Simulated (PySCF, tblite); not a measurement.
Isomers of C4H9FN2Si. Method: GFN2-xTB as coded in tblite; computed harmonic values from a numerical Hessian at the method's own geometry, unscaled. Errors from tens to a few hundred cm⁻¹ against measured bands are possible. Modes of hydrogen on silicon can be 10 to 20 % off. One conformer each.

Electronic energies: PBE0/pcSseg-1 single points on the GFN2-xTB geometries (PySCF, gas phase).

| SMILES | electronic energy, lowest = 0 (kcal/mol) |
| --- | --- |
| CC#CCN[Si@@H](N)F | 0.0 |
| CC1=NN([SiH3])C[C@H]1F | 51.6 |
| [H]/N=C\[C@@H]1C[Si@H](CF)N1 | 51.1 |

**Question.** How do GFN2-xTB zero-point energies change the relative energies?

**Answer.** 
```json
{"SMILES": "CC#CCN[Si@@H](N)F", "ZPE (kcal/mol)": "79.5", "of it from modes above 1550 cm⁻¹": "42.9", "electronic (kcal/mol)": "0.0", "with ZPE, lowest = 0 (kcal/mol)": "0.0", "lowest mode (cm⁻¹)": "34", "rings": "0"}
{"SMILES": "[H]/N=C\\[C@@H]1C[Si@H](CF)N1", "ZPE (kcal/mol)": "80.6", "of it from modes above 1550 cm⁻¹": "40.9", "electronic (kcal/mol)": "51.1", "with ZPE, lowest = 0 (kcal/mol)": "52.3", "lowest mode (cm⁻¹)": "36", "rings": "1"}
{"SMILES": "CC1=NN([SiH3])C[C@H]1F", "ZPE (kcal/mol)": "77.8", "of it from modes above 1550 cm⁻¹": "37.8", "electronic (kcal/mol)": "51.6", "with ZPE, lowest = 0 (kcal/mol)": "49.9", "lowest mode (cm⁻¹)": "53", "rings": "1"}
```

The zero-point energies span 2.8 kcal/mol, from `CC1=NN([SiH3])C[C@H]1F` to `[H]/N=C\[C@@H]1C[Si@H](CF)N1`. The lowest isomer stays, but the order above it changes.

**Question.** And how do the electronic energies of GFN2-xTB itself compare?

**Answer.** `CC#CCN[Si@@H](N)F` 0.0; `[H]/N=C\[C@@H]1C[Si@H](CF)N1` 53.1; `CC1=NN([SiH3])C[C@H]1F` 15.0 kcal/mol, lowest = 0. Against the energies above, taken from the same isomer `CC#CCN[Si@@H](N)F`, the largest difference is 36.6 kcal/mol.

**Question.** What do entropy and thermal enthalpy add at 298.15 K and 1 bar (rigid rotor, harmonic oscillator, one conformer each)?

**Answer.** 
| SMILES | point group | symmetry number | S (cal/(mol K)) | H − H(0) (kcal/mol) | ZPE + H − H(0) − TS (kcal/mol) |
| --- | --- | --- | --- | --- | --- |
| CC#CCN[Si@@H](N)F | C1 | 1 | 108.9 | 7.95 | 55.0 |
| [H]/N=C\[C@@H]1C[Si@H](CF)N1 | C1 | 1 | 98.7 | 6.70 | 57.9 |
| CC1=NN([SiH3])C[C@H]1F | C1 | 1 | 96.9 | 6.67 | 55.6 |

Wall time of the runs with 17 atoms in the input, where recorded: PBE0/pcSseg-1 NMR shielding in PySCF (3 runs), 68 s to 1.7 min each. They ran on one thread of Arm Neoverse N1 or Intel Xeon at 2.5 GHz (where recorded). Some hosts were shared, so the times are rough.
